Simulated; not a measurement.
HS (SMILES [SH-]), charge -1, singlet, geometry from GFN2-xTB (a gas-phase anion).

The input:
Input:
```yaml
crystal:
  periodic: [false, false, false]
  atoms:
    - {symbol: S, position_ang: [-0.00000000, -0.00000000, -0.07863597]}
    - {symbol: H, position_ang: [0.00000000, 0.00000000, 1.25817552]}
basis:
  gaussian:
    orbitals: 3-21G.json
total_charge: -1
magnetization: {spin_polarized: false}
correlation: {method: mp2}
scf: {lower_state_search: off}
```
The basis file holds 3-21G in the JSON format of the Basis Set Exchange.

### Question
What does this run give for the MP2 correlation energy, number of basis functions?

### Answer

| Quantity | Value |
|---|---|
| MP2 correlation energy | -0.0522 Eh |
| number of basis functions | 15 |

The five core orbitals are not correlated. 3-21G is small and lacks the diffuse functions that anions need, so the correlation energy is far from the basis-set limit.
